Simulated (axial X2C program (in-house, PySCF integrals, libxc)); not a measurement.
Spin–orbit effects down a group: molecules with Mg, PBE0

All values come from calculations with an in-house relativistic program for diatomic molecules, spin-free (one-electron X2C) or two-component (2c: spin–orbit coupling with atomic mean-field Coulomb and Gaunt terms, which also bring small scalar terms), in Dyall basis sets with cores contracted in-house; open shells are unrestricted.

Basis sets: At dyall-v3z, Br dyall-cv3z, Cl dyall-av3z, I dyall-cv3z, Mg dyall-cv3z, Mg dyall-v3z.

| molecule | spin-free state | Re (Å) | ωe (cm⁻¹) | De (eV) | 2c state | Re 2c (Å) | ωe 2c (cm⁻¹) | De 2c (eV) |
| --- | --- | --- | --- | --- | --- | --- | --- | --- |
| MgCl | M_S = 1/2, Λ = 0 | 2.207 | 456.2 | 3.37 | Ω = 1/2 | 2.207 | 456.1 | 3.36 |
| MgBr | M_S = 1/2, Λ = 0 | 2.359 | 366.4 | 2.89 | Ω = 1/2 | 2.360 | 365.7 | 2.79 |
| MgI | M_S = 1/2, Λ = 0 | 2.586 | 309.7 | 2.33 | Ω = 1/2 | 2.591 | 306.7 | 2.07 |
| MgAt | M_S = 1/2, Λ = 0 | 2.673 | 283.9 | 2.07 | Ω = 1/2 | 2.709 | 261.1 | 1.35 |

Each entry is the lowest single determinant of a limited PBE0 search at one distance. De goes to single-determinant-based atoms at the same level (for ions the charge split of lowest energy) and is withheld (n/a) where an atom does not fit its ground term or J level. Main or longest-lived isotopes. Some light 2c atoms are not at their ground J level, so De misses part of their lowering (0.04 eV or less). The functionals have no current term, which raises determinants with orbital currents.

Time and hardware: 8 timed runs behind this (inputs of 2 atoms) needed 4.1 to 15 s of wall time each (median 6.7 s), on one thread of Arm Neoverse N1 or Arm Neoverse V1 (where recorded). Some hosts were shared with other jobs.
